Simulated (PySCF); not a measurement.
The aim was a calculation of CCl₂F, charge +1, singlet, geometry from GFN2-xTB (a state made from the parent by changing its charge) with HF/cc-pVDZ, IEF-PCM(water) (PySCF).

The PySCF input:
```python
from pyscf import gto, scf, solvent

mol = gto.M(
    atom='''
F    -0.044891    1.567187   -0.020760
C    -0.007837    0.273588   -0.003624
Cl    1.473505   -0.420795    0.043949
Cl   -1.446973   -0.505452   -0.031679
''',
    basis='cc-pvdz',
    charge=1,
    spin=0,
    verbose=4,
)

mf = scf.RHF(mol)
mf = mf.PCM()
mf.with_solvent.method = 'IEFPCM-SMD'
mf.with_solvent.eps = 78.3553
mf.kernel()
```

Output, abridged:

```
[INPUT]  3 Cl     1.473505000000  -0.420795000000   0.043949000000 AA    2.784520893177  -0.795187304586   0.083051573449 Bohr   0.0
[INPUT]  4 Cl    -1.446973000000  -0.505452000000  -0.031679000000 AA   -2.734382679640  -0.955165849114  -0.059864633900 Bohr   0.0

nuclear repulsion = 205.072239987314
number of shells = 20
number of NR pGTOs = 134
number of NR cGTOs = 64
basis = cc-pvdz
ecp = {}

******** <class 'pyscf.solvent._attach_solvent.PCMRHF'> ********
method = PCMRHF
initial guess = minao
damping factor = 0
level_shift factor = 0
DIIS = <class 'pyscf.scf.diis.CDIIS'>
diis_start_cycle = 1
diis_space = 8
diis_damp = 0
SCF conv_tol = 1e-09
SCF conv_tol_grad = None
SCF max_cycles = 50
direct_scf = True
direct_scf_tol = 1e-13
******** <class 'pyscf.solvent.pcm.PCM'> (In testing) ********

WARN: PCM is an experimental feature. It is still in testing.
Features and APIs may be changed in the future.

lebedev_order = 29 (302 grids per sphere)
eps = 78.3553
frozen = False
Set gradient conv threshold to 3.16228e-05
Initial guess from minao.
Traceback (most recent call last):
  File "input.py", line 20, in <module>
  File "<string>", line 2, in kernel
  File "site-packages/pyscf/scf/hf.py", line 2099, in scf
  File "site-packages/pyscf/scf/hf.py", line 132, in kernel
  File "site-packages/pyscf/solvent/_attach_solvent.py", line 88, in get_veff
  File "site-packages/pyscf/solvent/ddcosmo.py", line 764, in kernel
  File "site-packages/pyscf/solvent/pcm.py", line 470, in _get_vind
  File "site-packages/pyscf/solvent/pcm.py", line 445, in build
RuntimeError: Unknown implicit solvent model: IEFPCM-SMD
```

Find the mistake and give the fix.

The model's name is misspelt. The program stops before any SCF cycle: `RuntimeError: Unknown implicit solvent model: IEFPCM-SMD`. Mend: 'IEF-PCM'.
```diff
 mf = mf.PCM()
-mf.with_solvent.method = 'IEFPCM-SMD'
+mf.with_solvent.method = 'IEF-PCM'
 mf.with_solvent.eps = 78.3553
```
The mended run converges to -1056.04767 Eh.
